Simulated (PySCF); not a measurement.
Someone meant to run HF/STO-3G in PySCF on I3Si, charge +1, singlet, geometry from GFN2-xTB (a state made from the parent by changing its charge) (all electrons, no relativity).

The PySCF input:
```python
from pyscf import gto, scf

mol = gto.M(
    atom='''
I 
Si 1 2.414627
I  2 120.000000 1 2.414627
I  2 2.414627 3 120.000000 1 -180.000000
''',
    basis='sto-3g',
    charge=1,
    verbose=3,
)

mf = scf.RHF(mol)
mf.kernel()
mf.analyze()
```

The log (banner, timings and long lists left out):

```
MO #56  energy= -5.24283770820065  occ= 2
MO #57  energy= -4.14329318742946  occ= 2
MO #58  energy= -4.14097534785585  occ= 2
MO #59  energy= -4.14042311457872  occ= 2
MO #60  energy= -2.26939537562465  occ= 2
MO #61  energy= -2.26134677369126  occ= 2
MO #62  energy= -2.2613467630506   occ= 2
MO #63  energy= -2.23680685929149  occ= 2
MO #64  energy= -2.23680685929126  occ= 2
MO #65  energy= -2.06279433911439  occ= 2
MO #66  energy= -2.06230448772824  occ= 2
MO #67  energy= -2.05845010382218  occ= 2
MO #68  energy= -2.05787263624067  occ= 2
MO #69  energy= -2.05783013823215  occ= 2
MO #70  energy= -2.05702304304718  occ= 2
MO #71  energy= -2.04715775828422  occ= 2
MO #72  energy= -2.04715014061039  occ= 2
MO #73  energy= -2.04594802707402  occ= 2
MO #74  energy= -2.04593259283359  occ= 2
MO #75  energy= -0.868774494629659 occ= 2
MO #76  energy= -0.847103598454001 occ= 2
MO #77  energy= -0.783617989498278 occ= 2
MO #78  energy= -0.589074211079506 occ= 2
MO #79  energy= -0.508415457582722 occ= 2
MO #80  energy= -0.508415342551643 occ= 2
MO #81  energy= -0.446989656158195 occ= 2
MO #82  energy= -0.410030966409435 occ= 2
MO #83  energy= -0.402266481040105 occ= 2
MO #84  energy= -0.372483447409573 occ= 2
MO #85  energy= -0.369612182968227 occ= 2
MO #86  energy= -0.275197590814435 occ= 2
MO #87  energy= -0.267416423694529 occ= 0
MO #88  energy= 0.0473000512087387 occ= 0
MO #89  energy= 0.144658503264116  occ= 0
MO #90  energy= 0.260993462194774  occ= 0
 ** Mulliken atomic charges  **
charge of    0I =      0.42814
charge of    1Si =      1.15320
charge of    2I =     -1.00000
charge of    3I =      0.41866

WARN: System has nonzero charge 1; the dipole moment is origin-dependent.
Location of origin: [0. 0. 0.]

Dipole moment(X, Y, Z, Debye): 585.60749,  0.00000, -21.08892
```

**Question.** Find the mistake and give the fix.

**Answer.** Distance and angle are swapped in row 3. The run doesn't converge: `SCF not converged.`. Mend: distance first, then angle.
```diff
 Si 1 2.414627
-I  2 120.000000 1 2.414627
+I  2 2.414627 1 120.000000
 I  2 2.414627 3 120.000000 1 -180.000000
```
The mended run converges to -20837.59047 Eh.
